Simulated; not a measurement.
Reactions of C₂H₅FGaN, SMILES `C=[C](N)[GaH][F]`.

Isolated molecules relaxed with PBE0-D4/def2-TZVP; ΔE leaves out vibrations. CCSD(T)/CBS is the MP2 limit (def2-TZVPP, def2-QZVPP) plus CCSD(T) − MP2 in def2-TZVPP, frozen cores. This one scheme is used for every species, atoms too. For atomizations the MP2-based limit and the directly extrapolated one differ by several kJ/mol either way, and by 10 to 25 for some Ge, Se and Sn compounds, so smaller differences from it don't rank the levels. Functionals use def2-TZVPP. No spin–orbit coupling; open shells (•) take unrestricted orbitals. Spin–orbit coupling would lower the free atoms: a little for C, F; clearly for Ga. Bonds to Br, Ga are less sure, by a few kJ/mol each and by 10 to 20 or more in all where they break to atoms, as the def2 sets lack core-valence functions. Scalar relativity is left out up to krypton. Each species was taken in one conformer, which may not be the lowest.

```csv
reaction,CCSD(T)/CBS(def2) (eV)
`C=[C](N)[GaH][F]` → 2 C• + F• + Ga• + 5 H• + N•,37.94
`C=[C](N)[GaH][F]` + HBr → `C=C(N)Br` + `[F][GaH2]`,0.62
`C=[C](N)[GaH][F]` + H₂ → `C=[CH][GaH][F]` + NH₃,?
`C=[C](N)[GaH][F]` + CH₄ → `C=[C](N)[GaH][CH3]` + H–F,1.17
`C=[C](N)[GaH][F]` + `[GaH3]` → `C=[C]([GaH2])[GaH][F]` + NH₃,?
`C=[C](N)[GaH][F]` + CH₃OH → `C=C(N)OC` + `[F][GaH2]`,0.41
`C=[C](N)[GaH][F]` + H₂ → `C=[C](N)[GaH2]` + H–F,0.88
```

Fill in the missing values. (Best estimate.)

The program gave: `C=[C](N)[GaH][F]` + H₂ → `C=[CH][GaH][F]` + NH₃: -0.65 eV; `C=[C](N)[GaH][F]` + `[GaH3]` → `C=[C]([GaH2])[GaH][F]` + NH₃: -0.57 eV.

Largest T1 diagnostic: 0.014, for `[F][GaH2]`.

Wall-clock times of runs on species here (2 to 13 atoms): PBE0-D4/def2-TZVPP single point (15 runs), 0.05 to 6.5 s each on 2 to 4 threads, plus one NVIDIA H100 GPU for one of the runs; PBE0-D4/def2-TZVP vibrational analysis (14 runs), 0.15 s to 3.6 min each on 2 to 4 threads, plus one NVIDIA H100 GPU for one of the runs. They ran on various AMD EPYC and Arm Neoverse processors (where recorded). Some hosts and some GPUs were shared, so the times are rough. The program was a development build.
